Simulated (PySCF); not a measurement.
**What builds the third ionisation energy along the halogens**

Calculated with PySCF 2.14 from differences of total energies of unrestricted determinants, without spin-orbit coupling. Each column adds one step, in eV (sums use unrounded values): valence MP2, valence CCSD, valence triples, then the next inner shell at CCSD(T) (F 1s, Cl 2s 2p, Br 3s 3p 3d, At 5s 5p 5d). References (NIST) marked * lie between the lowest fine-structure levels; the others compare directly ((s) semi-empirical, (t) theoretical).

| element | UHF | + MP2 | + CCSD | + (T) | + inner shell | sum | reference |
| --- | --- | --- | --- | --- | --- | --- | --- |
| F [He] 2s2 2p3 → [He] 2s2 2p2 (x2c-TZVPPall, spin-free X2C) | 62.248 | 0.568 | -0.220 | 0.001 | 0.018 | 62.616 | 62.708 (s) * |
| Cl [Ne] 3s2 3p3 → [Ne] 3s2 3p2 (x2c-TZVPPall, spin-free X2C) | 38.940 | 0.647 | -0.069 | 0.034 | 0.007 | 39.560 | 39.8 ± 0.11 (s) * |
| Br [Ar] 3d10 4s2 4p3 → [Ar] 3d10 4s2 4p2 (x2c-TZVPPall, spin-free X2C) | 34.651 | 0.522 | -0.036 | 0.026 | 0.044 | 35.207 | 34.871 ± 0.019 * |
| At [Xe] 4f14 5d10 6s2 6p3 → [Xe] 4f14 5d10 6s2 6p2 (x2c-TZVPPall, spin-free X2C) | 28.268 | 0.353 | 0.010 | 0.016 | 0.105 | 28.752 | 26.58 ± 0.05 (s) * |

What remains against the references is mostly basis incompleteness and, for starred values, spin-orbit coupling.

These are valence bases, so the inner-shell step is incomplete.
